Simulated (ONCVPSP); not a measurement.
# Cutoff test, plutonium (Pu), ONCV

* Element: Pu (Z = 94)
* Generator: ONCVPSP 4.0.1
* Type: optimised norm-conserving Vanderbilt (ONCV)
* Functional: PBE
* Relativity: scalar-relativistic
* Frozen core: [Xe] 4f14 5d10 6s2
* Valence charge: 14
* Reference configuration: 5f6 6p6 6d1 7s1
* Partial waves: 7s: rc 3.80 bohr, ncon 4, nbas 8, qcut 1.9 1/bohr, 1 projector; 6p: rc 2.45 bohr, ncon 4, nbas 8, qcut 6.4 1/bohr, 2 projectors, debl 0.8 Ha; 6d: rc 3.75 bohr, ncon 3, nbas 7, qcut 3.9 1/bohr, 2 projectors, debl 1.5 Ha; 5f: rc 1.50 bohr, ncon 3, nbas 8, qcut 10.8 1/bohr, local
* Local potential: the f channel
* Core correction: Teter function, fcfact 1.5, rcfact 1.8

In the p channel the program set the typed energies aside and used -0.806, 0.250 Ha.

Question: For each optimised wave give the share of its norm inside rc, the residual kinetic energy above qcut (Ha) and the cutoffs (Ha) for errors of 10, 1, 0.1 and 0.01 mHa per electron.

Answer:

| wave | norm inside rc | residual KE | 10 mHa | 1 mHa | 0.1 mHa | 0.01 mHa |
| --- | --- | --- | --- | --- | --- | --- |
| 7s | 0.450 | 4.5e-04 | 0.8 | 1.6 | 5.4 | 11.3 |
| 6p | 0.867 | 3.1e-08 | 7.0 | 11.5 | 14.3 | 16.3 |
| p projector 2 | 0.121 | 7.1e-08 | 4.2 | 11.3 | 14.4 | 16.8 |
| 6d | 0.568 | 8.6e-08 | 3.1 | 4.4 | 5.3 | 6.3 |
| d projector 2 | 0.241 | 3.2e-06 | 4.4 | 5.7 | 6.6 | 7.4 |
| 5f | 0.641 | 8.1e-06 | 38.3 | 45.5 | 51.2 | 58.8 |

The occupied waves need 46 Ha and 51 Ha for 1 and 0.1 mHa. Note: ghosts flagged at negative energy: s at -372.1 eV, s at -90.7 eV, p at -24.0 eV; GHOST(+) flagged for d at 388.7 eV. A true bound ghost makes a file unfit for plane-wave use. 4 of 4 tests not solved or not reliable.

Cost: the ONCVPSP run behind this took 19 s on one thread (processor not recorded).
